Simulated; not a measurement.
A set of 12 reactions (silylene extrusion), with CCSD(T)/CBS values in kJ/mol:

```json
{"reaction": "`CO[SiH2]OC` → CH₃OH + `CO[SiH]`", "ΔE": "292.1"}
{"reaction": "`C[SiH2]N` → H₂ + `C[Si]N`", "ΔE": "175.1"}
{"reaction": "`S[Si](S)(S)S` → `SS` + `S[Si]S`", "ΔE": "299.1"}
{"reaction": "`C[SiH2]N[SiH2]F` → `CN[SiH2]F` + `[SiH2]`", "ΔE": "376.2"}
{"reaction": "`C=C[Si](F)(F)Cl` → `F[Si]Cl` + `C=CF`", "ΔE": "385.5"}
{"reaction": "`N[SiH2][Si](N)(O)O` → `N[Si](N)(O)O` + `[SiH2]`", "ΔE": "191.7"}
{"reaction": "`O[SiH](Cl)CCl` → `CCl` + `O[Si]Cl`", "ΔE": "135.8"}
{"reaction": "`N[SiH2][Si](N)(O)O` → `N[SiH](O)O` + `N[SiH]`", "ΔE": "139.5"}
{"reaction": "`C=C=C([SiH3])Cl` → `C=C=CCl` + `[SiH2]`", "ΔE": "249.6"}
{"reaction": "`C[SiH](S)[SiH2]Cl` → `C[SiH2]Cl` + `[SiH]S`", "ΔE": "161.8"}
{"reaction": "`CO[Si](C)(N)F` → `CO[Si]F` + CH₃NH₂", "ΔE": "303.7"}
{"reaction": "`N[SiH](Cl)BF` → `NBF` + `[SiH]Cl`", "ΔE": "94.7"}
```

Isolated molecules relaxed with PBE0-D4/def2-TZVP; ΔE leaves out vibrations. CBS: MP2 limit from def2 TZ/QZ plus the TZ coupled-cluster correction, frozen cores. This one scheme is used for every species. DFT in def2-TZVPP. B3LYP here is the variant with VWN-RPA as its local correlation; programs differ in this. One conformer a species, not always the lowest.

(1) Give the mean, mean absolute and largest difference (level minus CCSD(T)/CBS, kJ/mol) for: r2SCAN-D4, PBE0-D4, B2PLYP, PBE, PBE0, B3LYP, MP2/def2-TZVPP, SCS-MP2/def2-TZVPP, CCSD(T)/def2-TZVPP, HF/def2-QZVPP, MP2/def2-QZVPP, HF/CBS(def2), MP2/CBS(def2), CCSD/CBS(def2). (Estimate.)

The largest T1 diagnostic in the set is 0.016, for `[SiH]S` (customary mark 0.02).

CCSD(T)/CBS is a level of theory with its own doubt, and the functionals carry their triple-zeta basis error, so these figures describe this set and don't rank the functionals.

Answers

(1) The program gave:
| level | mean | mean absolute | largest |
| --- | --- | --- | --- |
| r2SCAN-D4 | 12.7 | 12.7 | 22.0 |
| PBE0-D4 | 6.2 | 8.4 | 19.7 |
| B2PLYP | -11.3 | 11.3 | -19.2 |
| PBE | -18.4 | 20.2 | -49.6 |
| PBE0 | -3.0 | 7.5 | -21.8 |
| B3LYP | -26.4 | 26.4 | -45.0 |
| MP2/def2-TZVPP | 11.3 | 11.3 | 22.6 |
| SCS-MP2/def2-TZVPP | 0.0 | 3.2 | -6.1 |
| CCSD(T)/def2-TZVPP | -6.3 | 6.3 | -9.1 |
| HF/def2-QZVPP | -13.1 | 17.2 | -31.0 |
| MP2/def2-QZVPP | 15.1 | 15.1 | 25.2 |
| HF/CBS(def2) | -13.0 | 17.2 | -30.9 |
| MP2/CBS(def2) | 17.7 | 17.7 | 28.0 |
| CCSD/CBS(def2) | -1.9 | 2.9 | -6.6 |

Wall times of runs on species here (2 to 14 atoms): PBE0-D4/def2-TZVPP single point (33 runs), 0.05 to 7.5 s each on 2 to 4 threads, plus one NVIDIA H100 GPU for 2 of the runs; CCSD(T)/def2-TZVPP single point (33 runs), 0.1 s to 4.8 min each on 2 to 4 threads, plus one NVIDIA H100 GPU for 4 of the runs; MP2/def2-QZVPP single point (20 runs), 4.4 to 52 s each on 2 to 4 threads, plus one NVIDIA H100 GPU for 2 of the runs; PBE0-D4/def2-TZVP vibrational analysis (27 runs), 0.15 s to 4.6 min each on 2 to 4 threads. They ran on various AMD EPYC, Arm Neoverse and Intel Xeon processors (where recorded). Some hosts and some GPUs were shared, so the times are rough. The program was a development build.
